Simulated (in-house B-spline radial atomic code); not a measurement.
## The radon ion Rn⁺: [Ar] 3d10 4s2 (4p1/2)2 (4p3/2)3 4d10 4f14 5s2 5p6 5d10 6s2 6p6 (with a hole in an inner shell)

Level of theory: Dirac-Hartree-Fock, average of the jj configuration, Fermi nucleus of rms radius 5.6915 fm; calculated with a radial B-spline atomic code at the basis-set limit.

Z_r = [3n² - l(l+1)]/(2<r>); Z_e = n√(-2ε); the last column is Slater's effective charge. Values are occupation-weighted means over j. An effective charge above Z reflects the relativistic contraction of the inner shells.

| shell | electrons | ε (eV) | <r> (bohr) | Z_r | Z_e | Slater |
| --- | --- | --- | --- | --- | --- | --- |
| 1s | 2 | -99127 | 0.01504 | 99.71 | 85.36 | 85.70 |
| 2s | 2 | -18242 | 0.06249 | 96.01 | 73.23 | 81.85 |
| 2p | 6 | -15686 | 0.05735 | 87.18 | 67.91 | 81.85 |
| 3s | 2 | -4578.2 | 0.1623 | 83.18 | 55.03 | 74.75 |
| 3p | 6 | -3833 | 0.1646 | 75.94 | 50.35 | 74.75 |
| 3d | 10 | -3023.9 | 0.1506 | 69.71 | 44.72 | 64.85 |
| 4s | 2 | -1153 | 0.3553 | 67.55 | 36.82 | 58.60 |
| 4p | 5 | -916.38 | 0.3764 | 61.11 | 32.83 | 58.60 |
| 4d | 10 | -598.81 | 0.3955 | 53.10 | 26.54 | 47.85 |
| 4f | 14 | -278.22 | 0.4014 | 44.85 | 18.09 | 36.45 |
| 5s | 2 | -250.59 | 0.7659 | 48.96 | 21.46 | 29.20 |
| 5p | 6 | -171.95 | 0.8549 | 42.70 | 17.78 | 29.20 |
| 5d | 10 | -73.958 | 1.041 | 33.13 | 11.66 | 15.85 |
| 6s | 2 | -41.187 | 1.824 | 29.61 | 10.44 | 9.25 |
| 6p | 6 | -22.01 | 2.247 | 23.59 | 7.63 | 9.25 |

The least bound orbital is 6p3/2 at -20.31 eV, and it is also the most diffuse (<r> = 2.334 bohr). The part-filled 4p shell lies below the filled 6p shell in orbital energy.

For the 1s electron the small component carries 10.9 % of the norm, the zero-frequency Breit interaction raises the level by 403.9 eV, self-energy by 267.8 eV, and vacuum polarisation lowers it by 60.72 eV.

Time and hardware: the run behind this took 2.8 s on one thread (processor not recorded).
